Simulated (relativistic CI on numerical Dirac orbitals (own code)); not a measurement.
**One change at a time: Cn LXXI**

Base calculation: Dirac-Coulomb-Breit CI, orbitals from a KLI potential per configuration, model QED, unscaled Slater integrals.

CI space (outside the closed core [Ar] 3d10): 4s2 4p6 4d6, 4s2 4p6 4d5 4f, 4s2 4p5 4d7, 4s2 4p5 4d6 4f, 4s 4p6 4d7, 4s 4p6 4d6 4f, 4s2 4p6 4d5 5s, 4s2 4p6 4d4 4f 5s, 4s2 4p6 4d5 5d, 4s2 4p6 4d5 6s, 4s 4p6 4d6 5s, 4p6 4d8, 4p5 4d9, 4p5 4d8 4f, 4s2 4p6 4d4 5s2, 4s2 4p6 4d3 4f 5s2, 4s2 4p5 4d4 4f 5s2, 4s 4p6 4d4 4f 5s2. Double excitations out of closed p, d and f shells are left out; levels of such configurations are missing from the list, as are those of other unlisted configurations, and high levels can miss mixing partners.

Variants: (1) only the first 3 configurations; (2) one mean potential for all configurations. Shifts of the energy above 4s2 4p6 4d6 3F_4, in eV, for the lowest level and the first level of each name with at least 55 % of one term (blank where a level changes its place among those of its configuration and J or its character, or is not in the variant):

| Level | Base | Δ(1) | Δ(2) |
| --- | --- | --- | --- |
| 4s2 4p6 4d6 3F_4 | 0.000 | 0.000 | 0.000 |
| 4s2 4p6 4d6 3P_0 | 22.428 | -1.182 | 0.000 |
| 4s2 4p6 4d6 3G_5 | 155.668 | +0.221 | +0.001 |
| 4s2 4p6 4d6 3H_6 | 155.672 | +0.435 | +0.001 |
| 4s2 4p6 4d6 3P_1 | 173.728 | -0.556 | +0.001 |
| 4s2 4p6 4d6 3F_3 | 174.459 | -0.450 | +0.001 |
| 4s2 4p6 4d6 5D_2 | 303.636 | -0.510 | +0.002 |
| 4s2 4p6 4d6 5D_0 | 305.643 | -0.918 | +0.002 |
| 4s2 4p6 4d6 3H_5 | 310.803 | -0.103 | +0.002 |
| 4s2 4p6 4d6 1I_6 | 313.134 | +0.089 | +0.002 |
| 4s2 4p6 4d6 1S_0 | 358.908 | -1.623 | +0.002 |
| 4s2 4p5 4d7 3P°_0 | 482.718 | -5.118 | -0.401 |

At this charge energies of transitions that change n are usually good to better than 1 %, and those within a shell (Δn = 0) to a few per cent.

Ionisation energy from the two ground configurations alone: base 5233.01 eV.

LS names give the leading component of a level, which can be under half, so a name can repeat, a term be missing and a line seem to break the LS rules.

Time and hardware: 3 timed runs behind this took 1.7 to 16 s of wall time each, on one thread of Intel Xeon Platinum 8259CL (Skylake/Cascade Lake). The hosts were shared with other jobs, which can slow a run.
